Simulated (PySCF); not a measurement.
Al2(mu-F)2(H)4 (Al2F2H4), SMILES [F][AlH2].[F][AlH2] (of the two monomers; the molecule is their bridged dimer), neutral, multiplicity 1.

Geometry optimised at ωB97X-D3(BJ)/def2-SVP. The isomer is the one that the SMILES or the coordinates give; other isomers of the formula were not compared.

Two levels are set side by side: PBE/def2-TZVP (PySCF) and HF/def2-TZVP (PySCF). Same geometry, gas phase. Differences are taken from unrounded values.

```json
[
 {"quantity": "orbital gap (eV)", "HF": "13.91"},
 {"quantity": "highest occupied level (eV)", "HF": "-11.94"},
 {"quantity": "lowest empty level (eV)", "HF": "1.97"},
 {"quantity": "mean polarisability (bohr³)", "HF": "45.2"}
]
```

Q: What does PBE give, and how far is it from HF? (Estimate from the structure and the level; the computed values follow.)

A: 
```json
[
 {"quantity": "orbital gap (eV)", "PBE": "5.77", "PBE minus HF": "-8.14"},
 {"quantity": "highest occupied level (eV)", "PBE": "-7.31", "PBE minus HF": "4.63"},
 {"quantity": "lowest empty level (eV)", "PBE": "-1.54", "PBE minus HF": "-3.51"},
 {"quantity": "mean polarisability (bohr³)", "PBE": "52.4", "PBE minus HF": "7.2"}
]
```

PBE's occupied levels lie high since its potential decays too fast outside the molecule; exact exchange lowers them and widens the gap. Loosely held outer electrons make PBE densities more polarisable. Differences between two approximate levels are no errors against the true value.

Rough cost on one machine, each run with all the roots and properties that it gave: HF against PBE about 1/3.
